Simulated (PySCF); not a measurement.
PySCF input file for hydrogen bromide cation (BrH), SMILES Br (connectivity only; charge and spin as stated), charge +1, multiplicity 2, PBE/def2-TZVPD. Geometry: B3LYP-D3(BJ)/def2-TZVPD. The multiplicity is an assumed one; other spin states were not compared. The state is an orbitally degenerate ²Π, run without spin–orbit coupling. The UKS solution puts the hole in one of the two π orbitals, at an arbitrary angle about the bond, and so breaks the cylindrical symmetry: the unequal x and y populations and the non-axial part of the quadrupole belong to this one component.

```python
import numpy as np
from pyscf import gto, scf, dft, lo
from pyscf.data import radii
from pyscf.prop.polarizability import uks as pol

mol = gto.M(
    atom='''
    Br    0.00000000    0.00000000   -0.04054960
    H     0.00000000    0.00000000    1.41923587
    ''',
    basis='def2-TZVPD',
    charge=1,
    spin=1,
    max_memory=1600,
    verbose=4,
)
mf = dft.UKS(mol, xc='pbe').density_fit(auxbasis='def2-universal-jkfit')
mf.grids.level = 3
mf.conv_tol = 1e-10
mf.max_cycle = 100
mf.kernel()
fine, coarse = mf.grids, dft.Grids(mol).set(level=1).build(with_non0tab=True)
for _ in range(3):  # follow internal instabilities
    mf.grids = coarse
    mo, _, stable, _ = mf.stability(return_status=True, nroots=4)
    mf.grids = fine
    if stable:
        break
    mf.kernel(mf.make_rdm1(mo, mf.mo_occ))
mf.analyze()

# [left out here: the lines that compute and print the populations, bond orders and multipoles]
```

Output:

```
PySCF version 2.14.0

[INPUT] verbose = 4
[INPUT] num. atoms = 2
[INPUT] num. electrons = 35
[INPUT] charge = 1
[INPUT] spin (= nelec alpha-beta = 2S) = 1
[INPUT] symmetry False subgroup None
[INPUT] Mole.unit = angstrom
[INPUT] Symbol           X                Y                Z      unit          X                Y                Z       unit  Magmom
[INPUT]  1 Br     0.000000000000   0.000000000000  -0.040549600000 AA    0.000000000000   0.000000000000  -0.076627638461 Bohr   0.0
[INPUT]  2 H      0.000000000000   0.000000000000   1.419235870000 AA    0.000000000000   0.000000000000   2.681967100459 Bohr   0.0

nuclear repulsion = 12.6876193542329
number of shells = 24
number of NR pGTOs = 123
number of NR cGTOs = 66
basis = def2-TZVPD
ecp = {}


[settings echo left out]
init E= -2573.2830244735
  alpha nocc = 18  HOMO = -0.297758727840377  LUMO = -0.0538765194148727

WARN: beta  nocc = 17  HOMO -0.29775872784038 >= LUMO -0.297758727840378


WARN: HOMO -0.297758727840377 >= LUMO -0.297758727840378

cycle= 1 E= -2573.89837096224  delta_E= -0.615  |g|= 0.387  |ddm|= 0.924
  alpha nocc = 18  HOMO = -0.676432984283027  LUMO = -0.377405611112359

WARN: beta  nocc = 17  HOMO -0.661514412532479 >= LUMO -0.660793343624589


WARN: HOMO -0.661514412532479 >= LUMO -0.660793343624589

cycle= 2 E= -2573.90244748098  delta_E= -0.00408  |g|= 0.411  |ddm|= 1.07
  alpha nocc = 18  HOMO = -0.643671676827255  LUMO = -0.34426625687341
  beta  nocc = 17  HOMO = -0.604290578051432  LUMO = -0.59999772504506
  HOMO = -0.604290578051  LUMO = -0.599997725045  gap/eV = 0.11681
cycle= 3 E= -2573.93644654271  delta_E= -0.034  |g|= 0.0675  |ddm|= 1.01
  alpha nocc = 18  HOMO = -0.621699922832937  LUMO = -0.334814899451883
  beta  nocc = 17  HOMO = -0.594178717360547  LUMO = -0.592480587413945
  HOMO = -0.594178717361  LUMO = -0.592480587414  gap/eV = 0.04621
cycle= 4 E= -2573.93873176701  delta_E= -0.00229  |g|= 0.0263  |ddm|= 0.0436
[...]
HOMO-LUMO gap [eV] =                     0.242450820907909
**** MO energy ****
                             alpha | beta                alpha | beta
MO #1   energy= -481.418708722009  | -481.416427588381  occ= 1 | 1
MO #2   energy= -62.220410326928   | -62.2192246512812  occ= 1 | 1
MO #3   energy= -56.1371548047516  | -56.1327479122882  occ= 1 | 1
MO #4   energy= -56.1329584929785  | -56.1319179470942  occ= 1 | 1
MO #5   energy= -56.1285896161513  | -56.127594859784   occ= 1 | 1
MO #6   energy= -8.81473211365966  | -8.81155091652655  occ= 1 | 1
MO #7   energy= -6.69559486442061  | -6.68814508066547  occ= 1 | 1
MO #8   energy= -6.6854752110629   | -6.6837573379666   occ= 1 | 1
MO #9   energy= -6.67230675351498  | -6.67071236456595  occ= 1 | 1
MO #10  energy= -2.89827778433045  | -2.89092562207629  occ= 1 | 1
MO #11  energy= -2.89716986347718  | -2.89071033113376  occ= 1 | 1
MO #12  energy= -2.88734182955611  | -2.88118072945584  occ= 1 | 1
MO #13  energy= -2.87962730509946  | -2.87862327818267  occ= 1 | 1
MO #14  energy= -2.87811576947319  | -2.87617640526988  occ= 1 | 1
MO #15  energy= -1.09837288188963  | -1.06492933366152  occ= 1 | 1
MO #16  energy= -0.736719248304325 | -0.725194340338308 occ= 1 | 1
MO #17  energy= -0.659854552125483 | -0.594814462134414 occ= 1 | 1
MO #18  energy= -0.609451655820655 | -0.585904558731121 occ= 1 | 0
MO #19  energy= -0.342357421064538 | -0.333153993398454 occ= 0 | 0
MO #20  energy= -0.193881980695596 | -0.180067572246583 occ= 0 | 0
MO #21  energy= -0.162621508482458 | -0.143280960727112 occ= 0 | 0
MO #22  energy= -0.146416161798868 | -0.140805637989715 occ= 0 | 0
MO #23  energy= -0.134245854718672 | -0.13060582887777  occ= 0 | 0
MO #24  energy= -0.128490566548571 | -0.114662089693219 occ= 0 | 0
MO #25  energy= -0.126587027785376 | -0.1108748871392   occ= 0 | 0
MO #26  energy= -0.126432861783162 | -0.106841304283697 occ= 0 | 0
MO #27  energy= -0.11746191578026  | -0.101904301672134 occ= 0 | 0
MO #28  energy= -0.0145269386065685 | -0.00975386278685164 occ= 0 | 0
MO #29  energy= 0.024418144439009  | 0.0278874106260449 occ= 0 | 0
MO #30  energy= 0.0426705342455689 | 0.0508497391455216 occ= 0 | 0
MO #31  energy= 0.0496635108230397 | 0.0521282308837551 occ= 0 | 0
MO #32  energy= 0.108902189038397  | 0.117370211564489  occ= 0 | 0
MO #33  energy= 0.109711998968662  | 0.128097116128577  occ= 0 | 0
MO #34  energy= 0.119815457482771  | 0.131518767356587  occ= 0 | 0
MO #35  energy= 0.123794072816552  | 0.142235752487769  occ= 0 | 0
MO #36  energy= 0.137395300519123  | 0.147271842059035  occ= 0 | 0
MO #37  energy= 0.137894206586478  | 0.156591718010139  occ= 0 | 0
MO #38  energy= 0.140706151761335  | 0.167152053665756  occ= 0 | 0
MO #39  energy= 0.151638904896983  | 0.173035415936871  occ= 0 | 0
MO #40  energy= 0.316759086864906  | 0.326408944872554  occ= 0 | 0
MO #41  energy= 0.661113521797066  | 0.679523034094654  occ= 0 | 0
MO #42  energy= 0.919885556534715  | 0.949523337041074  occ= 0 | 0
MO #43  energy= 0.946078679810805  | 0.952487788221132  occ= 0 | 0
MO #44  energy= 1.00481287554983   | 1.02686854822809   occ= 0 | 0
MO #45  energy= 1.06270726338503   | 1.10150596861719   occ= 0 | 0
MO #46  energy= 1.06556899257508   | 1.10243936932693   occ= 0 | 0
MO #47  energy= 1.06576955256611   | 1.10453584889536   occ= 0 | 0
MO #48  energy= 1.06792654076059   | 1.10759913584244   occ= 0 | 0
MO #49  energy= 1.06805722759482   | 1.12563232608995   occ= 0 | 0
MO #50  energy= 1.09271812894428   | 1.12660551789865   occ= 0 | 0
MO #51  energy= 1.0943234105914    | 1.12772854973895   occ= 0 | 0
MO #52  energy= 1.09533105885305   | 1.13251836984242   occ= 0 | 0
MO #53  energy= 1.23242522178048   | 1.25285159426084   occ= 0 | 0
MO #54  energy= 1.2360806164152    | 1.27909599927471   occ= 0 | 0
MO #55  energy= 1.26964843782768   | 1.28168665104749   occ= 0 | 0
MO #56  energy= 1.39616227694957   | 1.40630493702965   occ= 0 | 0
MO #57  energy= 1.58499532556601   | 1.60516434262231   occ= 0 | 0
MO #58  energy= 1.60469630562264   | 1.60709249460397   occ= 0 | 0
MO #59  energy= 2.09024925049998   | 2.09131551680484   occ= 0 | 0
MO #60  energy= 2.49574699297577   | 2.5021107504742    occ= 0 | 0
MO #61  energy= 3.60816626969702   | 3.63937770515383   occ= 0 | 0
MO #62  energy= 3.62725777913234   | 3.64364442136      occ= 0 | 0
MO #63  energy= 3.62903327856384   | 3.65771235720816   occ= 0 | 0
MO #64  energy= 3.63879055456148   | 3.66131876349423   occ= 0 | 0
MO #65  energy= 3.80155109759057   | 3.81731332298296   occ= 0 | 0
MO #66  energy= 7.03091738752575   | 7.04467555632969   occ= 0 | 0

To work with the spin densities directly, `use mulliken_meta_spin()` only printing them here.

 ** Mulliken spin pop alpha/beta on meta-lowdin orthogonal AOs **
 ** Mulliken Spin Density (per AO)  **
spin_pop of  0 Br 1s       -0.00000
spin_pop of  0 Br 2s       -0.00000
spin_pop of  0 Br 3s        0.00016
spin_pop of  0 Br 4s        0.00379
spin_pop of  0 Br 5s       -0.00023
spin_pop of  0 Br 6s        0.00007
spin_pop of  0 Br 7s       -0.00000
spin_pop of  0 Br 2px       0.00000
spin_pop of  0 Br 2py       0.00000
spin_pop of  0 Br 2pz       0.00000
spin_pop of  0 Br 3px       0.00001
spin_pop of  0 Br 3py       0.00022
spin_pop of  0 Br 3pz      -0.00000
spin_pop of  0 Br 4px       0.04481
spin_pop of  0 Br 4py       0.94398
spin_pop of  0 Br 4pz       0.01715
spin_pop of  0 Br 5px       0.00101
spin_pop of  0 Br 5py       0.00731
spin_pop of  0 Br 5pz       0.00044
spin_pop of  0 Br 6px       0.00002
spin_pop of  0 Br 6py       0.00007
spin_pop of  0 Br 6pz       0.00003
spin_pop of  0 Br 7px      -0.00001
spin_pop of  0 Br 7py       0.00001
spin_pop of  0 Br 7pz       0.00002
spin_pop of  0 Br 3dxy     -0.00003
spin_pop of  0 Br 3dyz     -0.00004
spin_pop of  0 Br 3dz^2    -0.00002
spin_pop of  0 Br 3dxz     -0.00001
spin_pop of  0 Br 3dx2-y2   -0.00003
spin_pop of  0 Br 4dxy      0.00015
spin_pop of  0 Br 4dyz      0.00122
spin_pop of  0 Br 4dz^2     0.00035
spin_pop of  0 Br 4dxz      0.00021
spin_pop of  0 Br 4dx2-y2    0.00063
spin_pop of  0 Br 5dxy      0.00001
spin_pop of  0 Br 5dyz      0.00011
spin_pop of  0 Br 5dz^2    -0.00002
spin_pop of  0 Br 5dxz      0.00001
spin_pop of  0 Br 5dx2-y2    0.00003
spin_pop of  0 Br 6dxy     -0.00000
spin_pop of  0 Br 6dyz      0.00001
spin_pop of  0 Br 6dz^2    -0.00001
spin_pop of  0 Br 6dxz      0.00000
spin_pop of  0 Br 6dx2-y2   -0.00000
spin_pop of  0 Br 7dxy      0.00000
spin_pop of  0 Br 7dyz      0.00000
spin_pop of  0 Br 7dz^2    -0.00000
spin_pop of  0 Br 7dxz      0.00000
spin_pop of  0 Br 7dx2-y2   -0.00000
spin_pop of  0 Br 4f-3      0.00025
spin_pop of  0 Br 4f-2      0.00002
spin_pop of  0 Br 4f-1     -0.00000
spin_pop of  0 Br 4f+0     -0.00039
spin_pop of  0 Br 4f+1     -0.00009
spin_pop of  0 Br 4f+2      0.00008
spin_pop of  0 Br 4f+3      0.00025
spin_pop of  1 H 1s       -0.02177
spin_pop of  1 H 2s       -0.00040
spin_pop of  1 H 3s        0.00007
spin_pop of  1 H 2px      -0.00009
spin_pop of  1 H 2py       0.00003
spin_pop of  1 H 2pz      -0.00002
spin_pop of  1 H 3px       0.00009
spin_pop of  1 H 3py       0.00062
spin_pop of  1 H 3pz      -0.00007
 ** Mulliken Spin Density (per atom)  **
spin density of  0 Br =      1.02153
spin density of  1 H =     -0.02153
 ** Mulliken pop alpha/beta on meta-lowdin orthogonal AOs **
 ** Mulliken pop       alpha | beta **
pop of  0 Br 1s        0.99999 | 0.99999
pop of  0 Br 2s        0.99961 | 0.99961
pop of  0 Br 3s        0.99877 | 0.99861
pop of  0 Br 4s        0.96471 | 0.96092
pop of  0 Br 5s        0.00137 | 0.00160
pop of  0 Br 6s        0.00085 | 0.00078
pop of  0 Br 7s        0.00028 | 0.00028
pop of  0 Br 2px       0.99999 | 0.99999
pop of  0 Br 2py       0.99999 | 0.99999
pop of  0 Br 2pz       0.99999 | 0.99999
pop of  0 Br 3px       0.99990 | 0.99989
pop of  0 Br 3py       0.99989 | 0.99967
pop of  0 Br 3pz       0.99983 | 0.99983
pop of  0 Br 4px       0.99289 | 0.94808
pop of  0 Br 4py       0.99013 | 0.04616
pop of  0 Br 4pz       0.66476 | 0.64761
pop of  0 Br 5px       0.00485 | 0.00384
pop of  0 Br 5py       0.00754 | 0.00023
pop of  0 Br 5pz       0.01062 | 0.01018
pop of  0 Br 6px       0.00011 | 0.00009
pop of  0 Br 6py       0.00013 | 0.00006
pop of  0 Br 6pz       0.00015 | 0.00012
pop of  0 Br 7px       0.00001 | 0.00002
pop of  0 Br 7py       0.00003 | 0.00001
pop of  0 Br 7pz       0.00009 | 0.00007
pop of  0 Br 3dxy      0.99994 | 0.99997
pop of  0 Br 3dyz      0.99993 | 0.99996
pop of  0 Br 3dz^2     0.99992 | 0.99995
pop of  0 Br 3dxz      0.99995 | 0.99996
pop of  0 Br 3dx2-y2    0.99994 | 0.99998
pop of  0 Br 4dxy      0.00018 | 0.00002
pop of  0 Br 4dyz      0.00129 | 0.00007
pop of  0 Br 4dz^2     0.00582 | 0.00548
pop of  0 Br 4dxz      0.00123 | 0.00103
pop of  0 Br 4dx2-y2    0.00067 | 0.00004
pop of  0 Br 5dxy      0.00001 | 0.00000
pop of  0 Br 5dyz      0.00012 | 0.00001
pop of  0 Br 5dz^2     0.00003 | 0.00004
pop of  0 Br 5dxz      0.00012 | 0.00011
pop of  0 Br 5dx2-y2    0.00003 | 0.00000
pop of  0 Br 6dxy      0.00000 | 0.00000
pop of  0 Br 6dyz      0.00001 | 0.00000
pop of  0 Br 6dz^2     0.00006 | 0.00007
pop of  0 Br 6dxz      0.00001 | 0.00001
pop of  0 Br 6dx2-y2    0.00000 | 0.00000
pop of  0 Br 7dxy      0.00000 | 0.00000
pop of  0 Br 7dyz      0.00000 | 0.00000
pop of  0 Br 7dz^2     0.00001 | 0.00001
pop of  0 Br 7dxz      0.00000 | 0.00000
pop of  0 Br 7dx2-y2    0.00000 | 0.00000
pop of  0 Br 4f-3      0.00025 | 0.00000
pop of  0 Br 4f-2      0.00002 | 0.00000
pop of  0 Br 4f-1      0.00001 | 0.00001
pop of  0 Br 4f+0      0.00045 | 0.00083
pop of  0 Br 4f+1      0.00009 | 0.00018
pop of  0 Br 4f+2      0.00008 | 0.00000
pop of  0 Br 4f+3      0.00025 | 0.00000
pop of  1 H 1s        0.33985 | 0.36162
pop of  1 H 2s        0.00845 | 0.00885
pop of  1 H 3s        0.00097 | 0.00090
pop of  1 H 2px       0.00020 | 0.00029
pop of  1 H 2py       0.00005 | 0.00002
pop of  1 H 2pz       0.00217 | 0.00220
pop of  1 H 3px       0.00039 | 0.00030
pop of  1 H 3py       0.00064 | 0.00002
pop of  1 H 3pz       0.00037 | 0.00043
In total            18.00000 | 17.00000
 [note: PySCF takes these on meta-Lowdin orbitals]
 ** Mulliken atomic charges   ( Nelec_alpha | Nelec_beta ) **
charge of  0Br =      0.72770  (    17.64692     16.62538 )
charge of  1H =      0.27230  (     0.35308      0.37462 )

WARN: System has nonzero charge 1; the dipole moment is origin-dependent.
Location of origin: [0. 0. 0.]

Dipole moment(X, Y, Z, Debye): -0.00000,  0.00000,  1.40550
Mulliken charges [0.5849 0.4151] spin [ 1.0337 -0.0337]
lowdin charges [ 1.0758 -0.0758] spin [0.9782 0.0218]
meta_lowdin charges [0.7277 0.2723] spin [ 1.0215 -0.0215]
bond order Br1-H2: Mayer 0.765, Wiberg (Lowdin) 1.516
dipole / D [-0.      0.      1.4055] traceless quadrupole (Buckingham) / D A [[-3.4541 -0.7281 -0.    ]
 [-0.7281 -0.3064  0.    ]
 [-0.      0.      3.7605]]
ESP charges [0.7398 0.2602]
Isotropic polarizability 15.782618216
Polarizability anisotropy 4.35561778531
```

Self-consistency was reached.

Cost: roughly 9 core-seconds.
